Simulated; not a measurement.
Ionisation ladder of polonium, from Po XLV to Po LXVI. Each ion is in the ground configuration listed by NIST, and IE = E(next ion) - E(this ion). Method: Dirac Kohn-Sham, BLYP, spin-unpolarised, spherical densities, finite nucleus; open shells fill j = l - 1/2 first; Fermi nuclear charge, rms radius 5.5628 fm; computed with a radial shooting solver on a logarithmic mesh with Libxc functionals.

\begin{tabular}{lrrrrrrr}
species & configuration & IE, Delta-SCF (eV) & -e(HOMO) (eV) & HOMO & IE, NIST (eV) & kind & error (eV) \\ \hline
Po XLV & [Kr] 4d4 & 2283.2 & 2250.2 & 4d3/2 & 2281 & theory & +2.2 \\
Po XLVI & [Kr] 4d3 & 2349.7 & 2316.3 & 4d3/2 & 2345 & theory & +4.7 \\
Po XLVII & [Kr] 4d2 & 2416.7 & 2383.1 & 4d3/2 & 2414 & theory & +2.7 \\
Po XLVIII & [Kr] 4d1 & 2484.2 & 2450.4 & 4d3/2 & 2480 & theory & +4.2 \\
Po XLIX & [Kr] & 2744.5 & 2711.7 & 4p3/2 & 2740 & theory & +4.5 \\
Po L & [Ar] 3d10 4s2 4p5 & 2810.1 & 2777.2 & 4p3/2 & 2803 & theory & +7.1 \\
Po LI & [Ar] 3d10 4s2 4p4 & 2876.0 & 2843.0 & 4p3/2 & 2873 & theory & +3.0 \\
Po LII & [Ar] 3d10 4s2 4p3 & 2942.0 & 2909.0 & 4p3/2 & 2938 & theory & +4.0 \\
Po LIII & [Ar] 3d10 4s2 4p2 & 3206.8 & 3171.4 & 4p1/2 & 3194 & theory & +12.8 \\
Po LIV & [Ar] 3d10 4s2 4p1 & 3277.8 & 3242.3 & 4p1/2 & 3268 & theory & +9.8 \\
Po LV & [Ar] 3d10 4s2 & 3468.5 & 3433.8 & 4s1/2 & 3450 & theory & +18.5 \\
Po LVI & [Ar] 3d10 4s1 & 3537.9 & 3503.1 & 4s1/2 & 3524 & semi-emp. & +13.7 \\
Po LVII & [Ar] 3d10 & 5787.4 & 5711.9 & 3d5/2 & 5785 & theory & +2.4 \\
Po LVIII & [Ar] 3d9 & 5939.5 & 5863.2 & 3d5/2 & 5930 & theory & +9.5 \\
Po LIX & [Ar] 3d8 & 6093.1 & 6016.1 & 3d5/2 & 6084 & theory & +9.1 \\
Po LX & [Ar] 3d7 & 6248.0 & 6170.3 & 3d5/2 & 6248 & theory & 0.0 \\
Po LXI & [Ar] 3d6 & 6404.4 & 6326.0 & 3d5/2 & 6405 & theory & -0.6 \\
Po LXII & [Ar] 3d5 & 6562.2 & 6483.1 & 3d5/2 & 6557 & theory & +5.2 \\
Po LXIII & [Ar] 3d4 & 6861.9 & 6779.9 & 3d3/2 & 6856 & theory & +5.9 \\
Po LXIV & [Ar] 3d3 & 7027.0 & 6944.2 & 3d3/2 & 7015 & theory & +12.0 \\
Po LXV & [Ar] 3d2 & 7193.4 & 7109.9 & 3d3/2 & 7191 & theory & +2.4 \\
Po LXVI & [Ar] 3d1 & 7361.1 & 7277.0 & 3d3/2 & 7350 & theory & +11.1 \\
\end{tabular}

Reference values: NIST Atomic Spectra Database (exp. = measured, semi-emp. = semi-empirical, theory = theoretical value adopted there). Errors are taken from the NIST values before rounding. The ionisation energy per charge of the ion left behind rises most, in proportion, at Po LVII ([Ar] 3d10), from 63.176 to 101.53 eV. Spin polarisation and multiplet splitting are left out, so open shells lie too high by an amount that depends on their filling.

Beside tabulated values, note that spin-unpolarised runs miss the spin-polarisation part of the exchange energy of open shells.

Cost: 23 timed runs behind this needed 0.06 to 0.09 s of wall time each (median 0.07 s), on one thread (processor not recorded).
